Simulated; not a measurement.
Reactions of C$_{5}$H$_{9}$B, SMILES `CBCC#CC`.

Gas-phase electronic energies from the program, PBE0-D4/def2-TZVP geometries. CCSD(T)/CBS is the MP2 limit (def2-TZVPP, def2-QZVPP) plus CCSD(T) − MP2 in def2-TZVPP, frozen cores. This one scheme is used for every species. DFT in def2-TZVPP. For Ge, Se outer-core shells are correlated without core-valence functions, which leaves a few kJ/mol of doubt a bond. Scalar relativity is left out up to krypton. Each species was taken in one conformer, which may not be the lowest. Close contacts that the SMILES don't draw, and that count in the energies: S···B 2.15 Å in `CBCS`; H···Al 1.95 Å in `CB[NH][AlH2]`.

```csv
reaction,ωB97M-V (kJ/mol),MP2/CBS(def2) (kJ/mol),PBE0-D4 (kJ/mol),HF/CBS(def2) (kJ/mol)
`CBCC#CC` + H₂S → `CBCS` + `C#CC`,13,12,15,32
`CBCC#CC` + CH₃OH → `CBOC` + `CC#CC`,-150,-142,-142,-169
`CBCC#CC` + H–F → `CBCF` + `C#CC`,66,96,80,39
`CBCC#CC` + `OCO` → `CBOCO` + `CC#CC`,-139,-131,-131,-161
`CBCC#CC` + `[OH][GeH3]` → `CC#C[O][GeH3]` + `CBC`,58,75,58,42
`CBCC#CC` + CH₃OH → `CC#COC` + `CBC`,59,77,62,44
`CBCC#CC` + `CCC` → `CBC(C)C` + `CC#CC`,10,15,14,2
`CBCC#CC` + `[NH2][AlH2]` → `CB[NH][AlH2]` + `CC#CC`,-114,-108,-114,-115
`CBCC#CC` + CH₄ → `CC#CCC` + `BC`,60,64,65,33
`CBCC#CC` + `OC=[Se]` → `CBOC=[Se]` + `CC#CC`,-120,-117,-112,-142
```

(1) Give the CCSD(T)/CBS values in the same order. (Best estimate.)

Largest T1 diagnostic: 0.017, for `CBOC=[Se]`.

## Answers

(1) Computed: 12, -147, 78, -137, 66, 68, 10, -113, 58, -122 kJ/mol.

Wall-clock times of runs on species here (2 to 16 atoms): PBE0-D4/def2-TZVPP single point (24 runs), 0.15 to 16 s each on 2 to 4 threads; PBE0-D4/def2-TZVP vibrational analysis (19 runs), 1.2 s to 4.8 min each on 2 to 4 threads, plus one NVIDIA H100 GPU for one of the runs. They ran on various AMD EPYC, Arm Neoverse and Intel Xeon processors (where recorded). Some hosts and some GPUs were shared with other jobs. The program was a development build.
